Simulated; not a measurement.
Reactions of C₃H₇ClSi (`CC1(Cl)C[SiH2]1`).

Calculated with an electronic-structure code (gas phase, PBE0-D4/def2-TZVP geometries, no zero-point term in ΔE). CBS: MP2 limit from def2 TZ/QZ plus the TZ coupled-cluster correction, frozen cores. This one scheme is used for every species, atoms too. Functionals use def2-TZVPP. Open shells (•) are unrestricted, without spin–orbit coupling. Spin–orbit coupling would lower the free atoms: a little for C, Cl, Si. Bonds to Br, Ga, Se are less sure, by a few kJ/mol each and by 10 to 20 or more in all where they break to atoms, as the def2 sets lack core-valence functions. Scalar relativity is left out up to krypton. Each species was taken in one conformer, which may not be the lowest.

```tsv
reaction	PBE-D4 (kJ/mol)	HF/CBS(def2) (kJ/mol)
`CC1(Cl)C[SiH2]1` → `C[Si]1(Cl)CC1`	-191	-209
`CC1(Cl)C[SiH2]1` → `CC(C)[Si]Cl`	-127	-148
`CC1(Cl)C[SiH2]1` + H₂ → `CC1C[SiH2]1` + HCl	-69	-99
`CC1(Cl)C[SiH2]1` + HBr → `ClC1(Br)C[SiH2]1` + CH₄	19	34
`CC1(Cl)C[SiH2]1` → `C=C([SiH3])CCl`	-21	-70
`CC1(Cl)C[SiH2]1` + `C[O][GaH][OH]` → `C[O][GaH][O]C` + `ClC1C[SiH2]1`	70	55
`CC1(Cl)C[SiH2]1` → `C[C@H]1[SiH2][C@@H]1Cl`	9	7
`CC1(Cl)C[SiH2]1` → `[SiH3][C@H]1C[C@@H]1Cl`	-5	-35
`CC1(Cl)C[SiH2]1` → 3 C• + Cl• + 7 H• + Si•	4437	3216
`CC1(Cl)C[SiH2]1` + `[OH][GaH][SeH]` → `C[O][GaH][SeH]` + `ClC1C[SiH2]1`	69	56
```

Question: Give the CCSD(T)/CBS values in the same order. (An estimate is asked.)

Answer: the program gave: -197, -135, -74, 24, -35, 76, 12, -9, 4350, 75 kJ/mol.

Largest T1 diagnostic: 0.015, for `C[O][GaH][OH]`.

Wall-clock times of runs on species here (2 to 12 atoms): PBE-D4/def2-TZVPP single point (17 runs), 0.1 to 4.3 s each on 2 to 4 threads; PBE0-D4/def2-TZVP vibrational analysis (13 runs), 0.15 s to 11 min each on 2 to 4 threads, plus one NVIDIA H100 GPU for one of the runs. They ran on various AMD EPYC, Arm Neoverse and Intel Xeon processors (where recorded). Some hosts and some GPUs were shared with other jobs. The program was a development build.
